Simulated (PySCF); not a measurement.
Geometry:
```csv
atom,x (Å),y (Å),z (Å)
Sn1,0.013,-0.026,0.040
Cl2,0.113,-0.004,2.384
O3,1.828,-0.195,-0.676
C4,2.712,-1.173,-0.182
H5,2.785,-1.167,0.921
H6,3.714,-0.954,-0.586
H7,2.431,-2.192,-0.505
O8,-0.804,1.643,-0.581
C9,-0.347,2.891,-0.118
H10,-0.307,2.950,0.986
H11,-1.056,3.659,-0.468
H12,0.652,3.145,-0.515
O13,-1.072,-1.543,-0.559
C14,-2.394,-1.708,-0.106
H15,-2.468,-1.734,0.996
H16,-2.760,-2.675,-0.490
H17,-3.069,-0.918,-0.481
```

All values are calculated (PySCF): GIAO KT2/pcSseg-1 (def2-TZVP on Sn) shieldings, geometry: PBE0-D3(BJ)/def2-SVP. In vacuum, scalar relativity only through the core potential, one conformer, fast rotation and ring inversion assumed for equivalent nuclei.

Referencing at the same level of theory: ¹³C, ¹H vs TMS; ³⁵Cl vs HCl; H2O for ¹⁷O.

| atoms | nucleus | count | δ (ppm) |
| --- | --- | --- | --- |
| C4/C9/C14 | ¹³C | 3 | 58.6 |
| Cl2 | ³⁵Cl | 1 | ? |
| O3/O8/O13 | ¹⁷O | 3 | 100.0 |
| H5/H6/H7/H10/H11/H12/H15/H16/H17 | ¹H | 9 | ? |

Q: Fill in the missing shifts.

A: 
- H5/H6/H7/H10/H11/H12/H15/H16/H17: 4.06 ppm, hydrogen on a carbon bonded to O
- Cl2: 3 ppm, chlorine bonded to Sn

Sn is described by an effective core potential, so it has no shielding of its own here; spin–orbit effects on the atoms bonded to it, which can be large, are absent, and the values of these neighbours are rough. Shifts are as computed, not scaled to solution data. Of 1211 compounds with measured shifts, 218 miss one by over three times the rms of a fit or turn the order of signals round; such compounds aren't used in these exercises. Experimental scales use liquid or dissolved standards, which lie at an offset from isolated H2O (liquid H2O: subtract about 36 ppm).

The KT2/pcSseg-1 Sn:def2-TZVP NMR shielding run behind this (17 atoms in its input) needed 2.4 min of wall time on one thread of AMD EPYC, with a peak memory of 1.1 GiB. The host was shared, so the time is rough.
